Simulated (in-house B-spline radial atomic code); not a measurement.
Radial electron density of Th+, [Rn] 6d1 7s2. Method: scalar-relativistic (X2C) r2SCAN, spin-polarised, spherical fractional occupations, Fermi nucleus of rms radius 5.7848 fm. Calculated with a radial B-spline atomic code at the basis-set limit.

One-electron X2C: radii and densities carry no picture-change correction, so inner-shell <1/r> comes out high (for 1s by about 2 % at Z = 33, 5 % at 54, 10 % at 75, 30 % at 118) and <r> low.

Columns: r (bohr), 4πr²n(r) (electrons per bohr), bar.

```
0.000222     5.53 #
0.000281    7.472 ##
0.000355    9.988 ###
0.000449    13.28 ###
0.000567    17.51 ####
0.000717    22.96 ######
0.000906    29.86 ########
 0.00114     38.3 ##########
 0.00145    49.14 #############
 0.00183    61.66 ################
 0.00231    76.05 ###################
 0.00292    91.86 #######################
 0.00369    107.9 ###########################
 0.00466    122.3 ###############################
 0.00589      133 ##################################
 0.00745    137.5 ###################################
 0.00941    134.5 ##################################
  0.0119    125.5 ################################
   0.015    115.7 #############################
   0.019    113.6 #############################
   0.024    126.1 ################################
  0.0304    151.2 #######################################
  0.0384    172.8 ############################################
  0.0485    172.2 ############################################
  0.0613    150.6 ######################################
  0.0774    137.2 ###################################
  0.0979    153.1 #######################################
   0.124    167.9 ###########################################
   0.156    141.7 ####################################
   0.198    103.6 ##########################
    0.25    107.9 ###########################
   0.316    118.9 ##############################
   0.399    88.34 ######################
   0.504    50.38 #############
   0.637    37.85 ##########
   0.805    31.25 ########
    1.02    19.35 #####
    1.29    11.52 ###
    1.63    8.076 ##
    2.05    5.038 #
     2.6    2.557 #
    3.28    1.415 
    4.15   0.7814 
    5.24   0.2991 
    6.62  0.06228 
    8.37 0.006091 
    10.6 0.000239 
    13.4 3.573e-06
```

On this grid the curve has 4 maxima, near 0.00745, 0.0384, 0.124, 0.316 bohr.

The 7s down radial function P(r) = rR(r), positive near the nucleus:

```csv
r (bohr),P
0.000222,0.01324
0.000355,0.01777
0.000567,0.02346
0.000906,0.03049
0.00145,0.03876
0.00231,0.04734
0.00369,0.05421
0.00589,0.05477
0.00941,0.04161
0.015,0.007444
0.024,-0.04372
0.0384,-0.07286
0.0613,-0.01617
0.0979,0.09152
0.156,0.03204
0.25,-0.1388
0.399,0.05272
0.637,0.1702
1.02,-0.2376
1.63,-0.1378
2.6,0.465
4.15,0.5493
6.62,0.1767
10.6,0.01169
```

Cost: the calculation behind this needed 1.3 s (wall time) on one thread (processor not recorded).
